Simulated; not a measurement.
Trend from V2+ to Db2+: ionisation energy by Delta-SCF between NIST ground configurations, and size. Calculated with a radial shooting solver on a logarithmic mesh with Libxc functionals: Dirac Kohn-Sham, PBE, spin-unpolarised, spherical densities, finite nucleus; open shells are shared between the two j in proportion to 2j + 1; Fermi nuclear charge, rms radius of each element as measured or else 0.836 A^(1/3) + 0.57 fm.

| species | configuration | IE (eV) | NIST (eV) | kind | outermost | <r> outermost (bohr) | r at 0.001 e/bohr^3 (bohr) |
|---|---|---|---|---|---|---|---|
| V2+ | [Ar] 3d3 | 28.897 | 29.311 | exp. | 3d5/2 | 1.32 | 3.16 |
| Nb2+ | [Kr] 4d3 | 24.721 | 25.040 | semi-emp. | 4d5/2 | 1.86 | 3.65 |
| Ta2+ | [Xe] 4f14 5d3 | 23.593 | 23 | theory | 5d5/2 | 2.01 | 3.76 |
| Db2+ | [Rn] 5f14 6d2 7s1 | 24.474 | 23 | theory | 7s1/2 | 2.77 | 4.12 |

Reference values: NIST Atomic Spectra Database (exp. = measured, semi-emp. = semi-empirical, theory = theoretical value adopted there). Spin polarisation and multiplet splitting are left out, so open shells lie too high by an amount that depends on their filling. Sharing an open shell by 2j + 1 raises it above the true ground level by a part of the spin-orbit splitting, which enters the differences from NIST.

Beside tabulated values, note that spin-unpolarised runs miss the spin-polarisation part of the exchange energy of open shells.

Timing: 8 timed runs behind this needed 0.08 to 0.28 s of wall time each (median 0.17 s), on one thread (processor not recorded).
